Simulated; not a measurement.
The francium ion Fr31+, 56 electrons, occupied as [Kr] 4d10 4f10 (the NIST ground configuration).

Method: non-relativistic Kohn-Sham, LDA (Slater exchange, Perdew-Wang correlation), spin-unpolarised, spherical densities, point nucleus; relativity is left out, which matters for an element this heavy; computed with a radial shooting solver on a logarithmic mesh with Libxc functionals.

Energy parts (eV):
| part | energy |
|---|---|
| total | -598815.98 |
| kinetic | 598675.51 |
| electron-nucleus | -1365729.66 |
| Hartree | 177745.61 |
| exchange-correlation | -9507.44 |

Orbitals (lengths in bohr, moments of r in powers of bohr):
orbital  occ.  eigenvalue (eV)      <r>
1s          2        -90338.02  0.01740
2s          2        -16272.83  0.07296
2p          6        -15748.85  0.06155
3s          2        -4722.347   0.1821
3p          6        -4469.718   0.1729
3d         10        -3997.379   0.1501
4s          2        -1798.041   0.3828
4p          6        -1683.276   0.3815
4d         10        -1470.949   0.3755
4f         10        -1183.585   0.3557

The highest occupied level is 4f at -1183.6 eV. For comparison, the ionisation energy in NIST's Atomic Spectra Database is 1180 eV (theoretical). In exact Kohn-Sham theory the highest level is minus the ionisation energy, but local and semilocal functionals leave it too shallow, through self-interaction and a potential that decays too fast; potentials with the right tail come closer. The density falls to 0.001 e/bohr^3 at r = 1.14 bohr.

Beside tabulated values, note that spin-unpolarised runs miss the spin-polarisation part of the exchange energy of open shells.

Run time: the calculation behind this took 0.12 s of wall time on one thread (processor not recorded).
